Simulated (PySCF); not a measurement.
Radial density of Fm (fermium, neutral)

B3LYP, [Rn] 5f12 7s2, one real determinant. Calculation: PySCF 2.14, in cc-pVDZ-X2C; scalar relativity by spin-free X2C-1e.

| r (bohr) | 4πr²ρ (e/bohr) | 4πr²(ρα − ρβ) |
| --- | --- | --- |
| 0.0111 | 137.5 | 0.0006 |
| 0.0187 | 136.9 | 0.0013 |
| 0.0314 | 196.1 | 0.0017 |
| 0.0529 | 171.7 | 0.0050 |
| 0.0889 | 184.6 | 0.0814 |
| 0.150 | 147.2 | 0.4266 |
| 0.252 | 147.3 | 0.4658 |
| 0.423 | 62.44 | 0.1245 |
| 0.712 | 46.21 | 2.0194 |
| 1.20 | 18.70 | 1.4460 |
| 2.01 | 4.643 | 0.2120 |
| 3.39 | 0.8874 | 0.0073 |
| 5.70 | 0.1951 | -0.0024 |
| 9.59 | 0.004486 | -0.0002 |

Densities and radii are taken from the X2C orbitals without a picture-change correction, which distorts them close to the nucleus.

⟨L²⟩ = 24.02 against 30 for a pure H term, so this real determinant mixes terms. Spin-orbit coupling, absent here, splits the open shell strongly.

Problem. Where is the radial spin density 4πr²(ρα − ρβ) most negative, and why is it negative at all?

Solution. Around r = 5.70 bohr, down to -0.0024 e/bohr: exchange with the open shell polarises the paired shells in an unrestricted calculation.
